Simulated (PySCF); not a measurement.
Identify the unknown among the candidates.

All candidates are C4H7F2NSi.

| technique | computed result |
| --- | --- |
| Rotational structure | rotational constants A, B, C: 2.128, 1.515, 1.068 GHz [GFN2-xTB] |
| Dipole | 2.33 D [CAM-B3LYP/def2-SVPD] |
| Triplet | lowest triplet excitation (Tamm–Dancoff): 3.40 eV [TDA CAM-B3LYP/def2-SVPD] |
| Polarisability | 81.4 au [CAM-B3LYP/def2-SVPD] |
| 1H NMR | chemical shifts (computed TMS as zero) by class: 6.47 (1 H), 5.77 (1 H), 4.85 (3 H), 4.21 (2 H) ppm [GIAO PBE0/pcSseg-1] |
| 13C NMR | chemical shifts (computed TMS as zero) by class: 154.8 (1 C), 114.5 (1 C), 113.5 (1 C), 57.8 (1 C) ppm [GIAO PBE0/pcSseg-1] |
| NMR, other nuclei | isotropic shieldings of nuclei other than C and H, by class: 188 (1 N), 309 (2 F), 412 (1 Si) ppm [GIAO PBE0/pcSseg-1] |

The electronic properties come from PySCF, for the isolated species, density fitting. Levels stand in brackets. Isolated species at its GFN2-xTB geometry (one conformer only). GFN2-xTB frequencies show an imaginary mode (42i cm⁻¹), so this geometry is no minimum at that level. NMR values are class means; diastereotopic atoms form classes of their own.

Problem. Which candidate is it?
A. `FC1(F)C=CCN[SiH2]1`
B. `C#CCN[SiH2]C(F)F`
C. `FC(F)C1=CCN1[SiH3]`
D. `CC[C@@](F)(C#N)[SiH2]F`
E. `FC(F)/C=C1/CN[SiH2]1`

Solution. C. It is `FC(F)C1=CCN1[SiH3]`. Numbering: `[F:1][CH:2]([F:3])[C:4]1=[CH:5][CH2:6][N:7]1[SiH3:8]`. Its formula, C4H7F2NSi, gives 2 degrees of unsaturation: 1 ring and 1 π bond in the structure found. 4 carbons fall into 4 classes; from least to most shielded: vinylic carbon bearing nitrogen [C4] (154.8 ppm), CHF2 carbon [C2] (114.5 ppm), alkene CH carbon [C5] (113.5 ppm), ring sp3 carbon bound to nitrogen [C6] (57.8 ppm). Hydrogen classes from least to most shielded: 1 H on a CHF2 carbon, C2 (6.47 ppm), 1 H on an alkene CH carbon, C5 (5.77 ppm), 3 H on an SiH3 silicon, Si8 (4.85 ppm, a mean of values up to 0.6 ppm apart in this geometry), 2 H on an sp3 carbon bound to nitrogen, C6 (4.21 ppm). The other shieldings belong to: 188 ppm, silicon-bound nitrogen [N7]; 309 ppm, fluorine of a CF2 group [F1/F3]; 412 ppm, SiH3 silicon [Si8]. By its constants the optimised geometry is an asymmetric top.

The others, at the same levels:
- `C#CCN[SiH2]C(F)F` fails: its computed 13C shifts are 127.9 (1 C), 88.3 (1 C), 78.8 (1 C), 35.9 (1 C) ppm, 1H shifts are 6.26 (1 H), 4.95 (2 H), 3.72 (2 H), 1.82 (1 H), 0.38 (1 H) ppm and rotational constant A is 4.235 GHz (against 2.128 GHz).
- `CC[C@@](F)(C#N)[SiH2]F` fails: its computed 13C shifts are 121.1 (1 C), 89.0 (1 C), 33.6 (1 C), 11.5 (1 C) ppm, 1H shifts are 5.28 (1 H), 5.21 (1 H), 2.57 (1 H), 2.34 (1 H), 1.22 (3 H) ppm and smallest rotational constant is 1.167 GHz (against 1.068 GHz).
- `FC(F)/C=C1/CN[SiH2]1` fails: its computed 13C shifts are 162.0 (1 C), 133.5 (1 C), 119.8 (1 C), 59.5 (1 C) ppm, 1H shifts are 6.55 (1 H), 6.08 (1 H), 5.81 (2 H), 4.66 (2 H), 0.19 (1 H) ppm and lowest triplet excitation (Tamm–Dancoff) is 4.16 eV (against 3.40 eV).
- `FC1(F)C=CCN[SiH2]1` fails: its computed 13C shifts are 142.2 (1 C), 134.8 (1 C), 123.9 (1 C), 47.6 (1 C) ppm, 1H shifts are 6.38 (1 H), 6.17 (1 H), 4.98 (2 H), 4.15 (2 H), 0.35 (1 H) ppm and rotational constant A is 2.512 GHz (against 2.128 GHz).

Each candidate is one conformer, not necessarily the lowest. The conformers computed, where there is a choice (atom-mapped SMILES and torsion angles):
- `[F:1][CH:2]([F:3])[C:4]1=[CH:5][CH2:6][N:7]1[SiH3:8]`: F1–C2–C4–C5 119°
- `[CH:1]#[C:2][CH2:3][NH:4][SiH2:5][CH:6]([F:7])[F:8]`: C2–C3–N4–Si5 85°, C3–N4–Si5–C6 176°, N4–Si5–C6–F7 138°
- `[CH3:1][CH2:2][C@@:3]([F:4])([C:5]#[N:6])[SiH2:7][F:8]`: C1–C2–C3–F4 180°, C2–C3–Si7–F8 33°
- `[F:1][CH:2]([F:3])/[CH:4]=[C:5]1/[CH2:6][NH:7][SiH2:8]1`: F1–C2–C4–C5 -9°

The conformers of `FC1(F)C=CCN[SiH2]1` aren't listed.

Wall-clock times with 15 atoms in the input: PBE0/pcSseg-1 NMR shielding (5 runs), 26 to 91 s each; TDDFT PBE0/def2-SVPD (2 runs), 57 to 83 s each; TDDFT CAM-B3LYP/def2-SVPD (2 runs), 2.5 to 2.9 min each. They ran on one thread of various Arm Neoverse and Intel Xeon processors. The times give a sense of scale, and aren't a controlled comparison. The hosts were shared with other jobs.
